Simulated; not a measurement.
All-electron atom: Lv in [Rn] 5f14 6d10 7s2 7p3.5 7d0.5 (fractional occupations, a model configuration).

Method: Dirac Kohn-Sham, exchange-only B88, spin-unpolarised, spherical densities, finite nucleus; open shells fill j = l - 1/2 first; Fermi nuclear charge, rms radius 6.12 fm (estimated from 0.836 A^(1/3) + 0.57 fm); computed with a radial shooting solver on a logarithmic mesh with Libxc functionals.

Energy parts (eV):
total: -1421381.22
kinetic: 2120238.12
electron-nucleus: -4020076.40
Hartree: 498929.38
exchange: -20472.33

Orbitals (lengths in bohr, moments of r in powers of bohr; <r^-3> diverges for s and p1/2):
| orbital | occ. | eigenvalue (eV) | <r^2> | <r^-3> | <r^4> |
|---|---|---|---|---|---|
| 1s1/2 | 2 | -210994.8 | 0.0001238 | - | 4.950e-08 |
| 2s1/2 | 2 | -43653.36 | 0.001743 | - | 5.759e-06 |
| 2p1/2 | 2 | -42727.97 | 0.001095 | - | 2.895e-06 |
| 2p3/2 | 4 | -29406.84 | 0.002242 | 85130 | 9.977e-06 |
| 3s1/2 | 2 | -11801.35 | 0.01164 | - | 0.0002101 |
| 3p1/2 | 2 | -11309.07 | 0.01005 | - | 0.0001660 |
| 3p3/2 | 4 | -8067.871 | 0.01603 | 23560 | 0.0004036 |
| 3d3/2 | 4 | -7258.447 | 0.01168 | 4280 | 0.0002406 |
| 3d5/2 | 6 | -6731.863 | 0.01317 | 2751 | 0.0002987 |
| 4s1/2 | 2 | -3437.845 | 0.05236 | - | 0.003929 |
| 4p1/2 | 2 | -3187.484 | 0.05034 | - | 0.003720 |
| 4p3/2 | 4 | -2252.984 | 0.07411 | 7028 | 0.007928 |
| 4d3/2 | 4 | -1855.939 | 0.06986 | 1258 | 0.007401 |
| 4d5/2 | 6 | -1711.439 | 0.07646 | 777.0 | 0.008813 |
| 4f5/2 | 6 | -1191.878 | 0.06463 | 213.9 | 0.006996 |
| 4f7/2 | 8 | -1148.863 | 0.06749 | 192.1 | 0.007585 |
| 5s1/2 | 2 | -929.3737 | 0.1999 | - | 0.05538 |
| 5p1/2 | 2 | -813.8886 | 0.2052 | - | 0.05921 |
| 5p3/2 | 4 | -539.1500 | 0.2973 | 2061 | 0.1239 |
| 5d3/2 | 4 | -369.0183 | 0.3298 | 337.8 | 0.1580 |
| 5d5/2 | 6 | -331.2090 | 0.3609 | 204.1 | 0.1892 |
| 6s1/2 | 2 | -188.3670 | 0.7943 | - | 0.8755 |
| 6p1/2 | 2 | -144.2282 | 0.8860 | - | 1.109 |
| 5f5/2 | 6 | -128.1174 | 0.4657 | 43.78 | 0.3494 |
| 5f7/2 | 8 | -119.5888 | 0.4877 | 38.69 | 0.3841 |
| 6p3/2 | 4 | -81.5362 | 1.374 | 442.1 | 2.703 |
| 6d3/2 | 4 | -29.2464 | 2.120 | 51.35 | 7.095 |
| 6d5/2 | 6 | -23.7093 | 2.434 | 29.15 | 9.519 |
| 7s1/2 | 2 | -21.4248 | 4.403 | - | 28.88 |
| 7p1/2 | 2 | -11.0461 | 6.323 | - | 63.92 |
| 7p3/2 | 1.5 | -4.7565 | 13.03 | 35.58 | 288.2 |
| 7d3/2 | 0.5 | -0.2551 | 265.4 | 0.09777 | 130200 |
| 7d5/2 | 0 | -0.2451 | 284.5 | 0.05198 | 146500 |

The highest occupied level is 7d3/2 at -0.255 eV. The electron density at the nucleus is 5.053e+07 e/bohr^3. Summed over all electrons, <r^2> = 220.2 bohr^2, which gives a Langevin (diamagnetic) susceptibility term of -174 x 10^-6 cm^3/mol. The density falls to 0.001 e/bohr^3 at r = 4.66 bohr.

Time and hardware: the calculation behind this needed 0.22 s on one thread (processor not recorded).
